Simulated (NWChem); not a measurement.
```
                 SMILES   formula  geometry optimised at
-  --------------------  --------  ---------------------
A            [Br][HfH3]    HfH3Br    PBE-D3(BJ)/def2-SVP
B  [Cl][Al]([CH3])[NH2]  CH5AlClN    PBE-D3(BJ)/def2-SVP
C           [Br][Be][I]     BeIBr    PBE-D3(BJ)/def2-SVP
D          [Br][Zn][OH]    ZnHOBr    PBE-D3(BJ)/def2-SVP
```

Rank by dipole moment, lowest first, as NWChem gives it at LC-BLYP (range parameter 0.33 per bohr)/def2-TZVP; def2 core potentials past Kr. Flexible species stand in one conformer each, which need not be the lowest.

C (0.20 D), A (0.49 D), D (1.69 D), B (2.42 D)
